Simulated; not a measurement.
Isolated molecules relaxed with PBE0-D4/def2-TZVP; ΔE leaves out vibrations. CBS: MP2 limit from def2 TZ/QZ plus the TZ coupled-cluster correction, frozen cores. This one scheme is used for every species. DFT in def2-TZVPP. B3LYP here is the variant with VWN-RPA as its local correlation; programs differ in this. For Ge outer-core shells are correlated without core-valence functions, which leaves a few kJ/mol of doubt a bond. Scalar relativity is left out up to krypton. Each species was taken in one conformer, which may not be the lowest.

Consider the hydrogenolysis of a Ge–N bond: `C#[C][GeH2][NH2]` + H₂ → `C#[C][GeH3]` + NH₃.

| level | ΔE (kJ/mol) |
| --- | --- |
| B3LYP-D4 | -17.8 |
| HF/def2-TZVPP | -28.1 |

Q: What does CCSD(T)/CBS give? (Best estimate.)

A: The calculation gave: -16.3 kJ/mol. The listed levels differ from it by -1.5, -11.8 kJ/mol.

Q: What do rigid-rotor, harmonic-oscillator terms from PBE0-D4/def2-TZVP frequencies (298.15 K, 1 bar) make of the CCSD(T)/CBS value? (Best estimate.)

A: The calculation gave: ΔZPE = +14.8 kJ/mol, ΔH = -4.1 kJ/mol, ΔS = 16 J/(mol·K), ΔG = -9.0 kJ/mol.

Largest T1 diagnostic among the species: 0.012.

In def2-TZVPP, CCSD(T) changes the Hartree–Fock value by +13.0 kJ/mol (the triples alone add +3.7 kJ/mol) and MP2 changes it by +19.5 kJ/mol. Leaving LDA and LC-ωPBE aside and taking each functional with its dispersion term where it has one, the values, not all of them listed here, spread over 11.2 kJ/mol, from B97M-V to revPBE-D4. The D4 term adds +6.6 kJ/mol with B3LYP and +3.6 kJ/mol with PBE0; it sums over pairs of atoms, weighted by their polarisabilities, and B3LYP, whose exchange is more repulsive, gets the larger term.

CCSD(T)/CBS has its own doubt, a few kJ/mol and more with outer-core shells, so smaller differences from it don't rank the levels.

Wall times of runs on species here (2 to 9 atoms): revPBE-D4/def2-TZVPP single point (4 runs), 0.1 to 2 s each; PBE-D4/def2-TZVPP single point (4 runs), 0.1 to 2.6 s each; B3LYP-D4/def2-TZVPP single point (4 runs), 0.1 to 4.5 s each; B97M-V/def2-TZVPP single point (4 runs), 0.15 to 10 s each; PBE0-D4/def2-TZVP relaxation (4 runs), 0.15 to 27 s each; PBE0-D4/def2-TZVP vibrational analysis (4 runs), 0.15 s to 2.3 min each. They ran on 2 threads of AMD EPYC 7R13 or Arm Neoverse V2 (where recorded). Some hosts were shared with other jobs. The program was a development build.
